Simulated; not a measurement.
Species: N2+. Configuration: [He] 2s2 2p1. All-electron calculation, scalar-relativistic Kohn-Sham, LDA (Slater exchange, VWN5 correlation), spin-unpolarised, spherical densities, point nucleus. Program: a radial shooting solver on a logarithmic mesh with Libxc functionals.

Local quantities along the radius. ELF = 1/(1 + alpha^2) is the electron localisation function; alpha = (tau - tau_W)/tau_unif compares the Pauli kinetic energy density with that of the uniform gas. tau is taken from the large components.

r (bohr)    ELF     alpha
0.01153   1.000  0.001195
0.01454   1.000  0.001264
0.01848   1.000  0.001364
0.0233    1.000  0.001500
0.02963   1.000  0.001702
0.03736   1.000  0.001993
0.0475    1.000  0.002459
0.0599    1.000  0.003195
0.07614   1.000  0.004530
0.09603   1.000  0.006995
0.1221    1.000   0.01244
0.154     0.999   0.02521
0.1957    0.996   0.06321
0.2468    0.966    0.1889
0.3138    0.665    0.7105
0.3957    0.142     2.462
0.503     0.058     4.022
0.6344    0.225     1.859
0.8064    0.742    0.5901
1.017     0.906    0.3212
1.293     0.920    0.2940
1.63      0.871    0.3857
2.073     0.663    0.7128
2.614     0.229     1.836
3.323     0.018     7.378
4.191     0.001     44.23

On this mesh the ELF has minima near r = 0.50 bohr, which separate the shells, and maxima near 1.1 (0.92).

Timing: the calculation behind this took 0.04 s of wall time on one thread (processor not recorded).
